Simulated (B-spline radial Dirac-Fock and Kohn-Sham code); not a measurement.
Model: Dirac-Fock orbitals of the configuration average with a finite nucleus. Program: an atomic code on a B-spline grid.

Q: This computed X-ray form factor belongs to an atom or ion in its tabulated ground configuration. Which?

```
sin θ/λ (Å⁻¹)      f₀
          0.3  40.877
         0.35  38.171
          0.4  35.764
          0.8  22.968
            1  19.245
          1.2  16.762
          1.6  13.236
            3   5.816
            4   4.432
```

A: Pr⁴⁺, with 55 electrons in [Xe] 4f1. f₀ tends to the number of electrons as s goes to zero, which the first rows give only roughly, and the rate of fall reflects the nuclear charge, 59.

Q: This computed X-ray form factor belongs to an atom or ion in its tabulated ground configuration. Which?

| sin θ/λ (Å⁻¹) | f₀ |
| --- | --- |
| 0.1 | 23.965 |
| 0.15 | 23.922 |
| 0.35 | 23.582 |
| 0.45 | 23.315 |
| 0.5 | 23.158 |
| 0.8 | 21.925 |
| 1.6 | 17.070 |
| 1.8 | 15.742 |
| 2 | 14.448 |

A: Tl⁵⁷⁺, with 24 electrons in [Ar] 3d6. f₀ tends to the number of electrons as s goes to zero, which the first rows give only roughly, and the rate of fall reflects the nuclear charge, 81.

Q: This computed X-ray form factor belongs to an atom or ion in its tabulated ground configuration. Which?

```tsv
sin θ/λ (Å⁻¹)	f₀
0.05	40.967
0.1	40.868
0.4	38.977
0.6	36.679
1.2	27.684
1.4	24.818
1.8	20.127
2.5	15.053
4	8.959
```

A: Np⁵²⁺, with 41 electrons in [Kr] 4d5. f₀ tends to the number of electrons as s goes to zero, which the first rows give only roughly, and the rate of fall reflects the nuclear charge, 93.

Q: This computed X-ray form factor belongs to an atom or ion in its tabulated ground configuration. Which?

```csv
sin θ/λ (Å⁻¹),f₀
0.09,4.999
0.11,4.999
0.16,4.997
0.33,4.988
0.7,4.947
1.21,4.845
1.46,4.776
2.11,4.552
3.67,3.830
```

A: Pb⁷⁷⁺, with 5 electrons in [He] 2s2 2p1. f₀ tends to the number of electrons as s goes to zero, which the first rows give only roughly, and the rate of fall reflects the nuclear charge, 82.

Q: This computed X-ray form factor belongs to an atom or ion in its tabulated ground configuration. Which?

| sin θ/λ (Å⁻¹) | f₀ |
| --- | --- |
| 0.05 | 22.994 |
| 0.07 | 22.989 |
| 0.09 | 22.982 |
| 0.13 | 22.962 |
| 0.16 | 22.942 |
| 0.38 | 22.678 |
| 0.46 | 22.530 |
| 1.3 | 19.602 |
| 2.97 | 11.404 |

A: Np⁷⁰⁺, with 23 electrons in [Ar] 3d5. f₀ tends to the number of electrons as s goes to zero, which the first rows give only roughly, and the rate of fall reflects the nuclear charge, 93.
